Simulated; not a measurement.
Gas-phase electronic energies from the program, PBE0-D4/def2-TZVP geometries. CCSD(T)/CBS adds triple-zeta CCSD(T) − MP2 to the extrapolated MP2 energy (def2 sets, frozen cores). This one scheme is used for every species. Functionals use def2-TZVPP. Elements past krypton have def2 core potentials. For Sn outer-core shells are correlated without core-valence functions, which leaves a few kJ/mol of doubt a bond. Each species was taken in one conformer, which may not be the lowest.

Reaction (ligand exchange at the Sn–Cl bond): `[CH3][Sn]([Cl])([Cl])[Cl]` + ethanol → `CC[O][Sn]([CH3])([Cl])[Cl]` + HCl

| level | ΔE (kJ/mol) |
| --- | --- |
| CAM-B3LYP | 62.6 |
| SCS-MP2/def2-TZVPP | 53.2 |
| HF/CBS(def2) | 76.9 |
| MP2/CBS(def2) | 54.8 |

Problem. What does CCSD(T)/CBS give? (An estimate is asked.)

Solution. Computed: +53.5 kJ/mol. The listed levels differ from it by 9.1, -0.3, 23.4, 1.3 kJ/mol.

Largest T1 diagnostic among the species: 0.012.

From BLYP to BHLYP (50 % exact exchange), in def2-TZVPP and without D4, ΔE moves by +6.1 kJ/mol. Leaving LDA and LC-ωPBE aside and taking each functional with its dispersion term where it has one, the values, not all of them listed here, spread over 12.3 kJ/mol, from BLYP-D4 to HSE06-D4. LDA lies −9.2 kJ/mol from PBE without D4.

CCSD(T)/CBS has its own doubt, a few kJ/mol and more with outer-core shells, so smaller differences from it don't rank the levels.

Wall times of runs on species here (2 to 15 atoms): BLYP-D4/def2-TZVPP single point (4 runs), 0.2 to 3 s each on 2 to 4 threads, plus one NVIDIA H100 GPU for one of the runs; PBE0-D4/def2-TZVP vibrational analysis (4 runs), 1.5 s to 2.9 min each on 2 to 4 threads, plus one NVIDIA H100 GPU for one of the runs. The processor was Intel Xeon Platinum 8488C (where recorded). Some hosts and some GPUs were shared, so the times are rough. The program was a development build.
